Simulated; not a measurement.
Trial structure: Hydrogen selenide (intended: SMILES [SeH2]), all coordinates scaled by 1.25.

```xyz
3

Se     0.0078     0.8361     0.0285
H     -1.2904    -0.4012    -0.0033
H      1.2826    -0.4349    -0.0252
```
Charge 0, spin multiplicity 1.

Calculation: frozen-core CCSD(T)/def2-TZVP, restricted.

After 5 energy evaluations the energy has fallen by 33.4 kcal/mol and the intended bonds are there. The end point (C2v): minimum.

Final geometry:
Distances (Å): Se1–H2 1.466, Se1–H3 1.466; angles (°): H2–Se1–H3 91.5.

Bonds are judged by distance (1.2 times the sum of covalent radii, 1.32 for bridging hydrogen, 1.5 where pieces are held stiffly; atoms across a flat four-ring of two O, N, S or halogen bridges, and doubly bridged s-block atoms, are not joined).
